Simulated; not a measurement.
A nudged elastic band was laid between two geometries of C$_{2}$H$_{3}$ClIN (8 atoms, charge 0, multiplicity 1).

Computed with RKS PBE-D4/def2-SVP.

```json
{
  "movable images": "9",
  "climbing image": "yes",
  "spring": "5.0 eV/Å²",
  "optimiser": "quadratic models (default)",
  "start path": "through a guess of the saddle point",
  "force threshold": "0.03 eV/Å",
  "iteration limit": "60",
  "end points": "relaxed"
}
```

Initial state:

```xyz
8
Properties=species:S:1:pos:R:3
N 0.714 1.015 0.325
C 0.147 -0.238 0.315
I 0.621 -1.449 1.999
C -0.582 -0.800 -0.681
Cl -1.033 0.160 -2.073
H 0.723 1.503 1.223
H 0.408 1.599 -0.462
H -0.906 -1.846 -0.702
```

Final state:

```xyz
8
Properties=species:S:1:pos:R:3
N 0.355 1.121 0.500
C 0.078 -0.218 0.348
I 0.545 -1.426 2.036
C -0.539 -0.813 -0.702
Cl -0.913 0.125 -2.132
H 1.230 1.353 0.976
H 0.191 1.663 -0.356
H -0.855 -1.862 -0.727
```

(1) What changes between the two ends?

(2) What energy profile does the band end with?

(3) What is the geometry of the highest image?

(4) What are the harmonic wavenumbers there?

## Answers

(1) No bond is made or broken. The height of N1 over the plane of its neighbours goes from -0.27 to 0.27 Å. The two ends are copies of one structure, up to a mirror image or an exchange of like atoms.

(2) It converged. The highest image is number 5 of 0 to 10, 0.038 eV above the ends, which have the same energy within 2 meV. A vibrational analysis at the climbing image gives one clearly imaginary mode, 387i cm⁻¹: a first-order saddle point.

| image | path coordinate (Å) | energy (eV) | height of N1 over the plane of its neighbours (Å) |
| --- | --- | --- | --- |
| 0 | 0.00 | 0.000 | -0.27 |
| 1 | 0.09 | 0.001 | -0.26 |
| 2 | 0.19 | 0.006 | -0.24 |
| 3 | 0.28 | 0.017 | -0.18 |
| 4 | 0.38 | 0.031 | -0.09 |
| 5 | 0.47 | 0.038 | 0.00 |
| 6 | 0.56 | 0.031 | 0.10 |
| 7 | 0.66 | 0.017 | 0.18 |
| 8 | 0.75 | 0.006 | 0.24 |
| 9 | 0.84 | 0.002 | 0.26 |
| 10 | 0.94 | 0.000 | 0.27 |

(3) 
```xyz
8
Properties=species:S:1:pos:R:3:forces:R:3
N 0.521 1.066 0.379 0.00 0.00 0.00
C 0.100 -0.232 0.317 0.00 0.00 0.00
I 0.569 -1.412 2.018 0.00 0.00 0.00
C -0.571 -0.826 -0.702 0.00 0.00 0.00
Cl -0.976 0.119 -2.121 0.00 0.00 0.00
H 1.019 1.429 1.184 0.00 0.00 0.00
H 0.322 1.671 -0.418 0.00 0.00 0.00
H -0.891 -1.873 -0.714 0.00 0.00 0.00
```

(4) 387i, 153, 175, 201, 241, 302, 535, 628, 648, 789, 1061, 1121, 1278, 1508, 1666, 3206, 3511, 3672 cm⁻¹.

The run took 2.1 min on 2 threads of Arm Neoverse V2 (shared host), peak memory 0.14 GiB.
